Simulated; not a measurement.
Harmonic frequencies (cm⁻¹) at PBE0-D4/def2-TZVP from the program: 571, 816, 1792.

Problem. Which molecule is it?
A. `C#C[O]`•
B. `[F][AlH]`•
C. `F[C](F)Cl`•
D. `[O][Si](F)(F)Cl`•

Solution. B.

Wall-clock times of runs on species here: PBE0-D4/def2-TZVP vibrational analysis (4 runs), 4.2 to 33 s each. They ran on 2 to 4 threads (processor not recorded). Development build of the program.
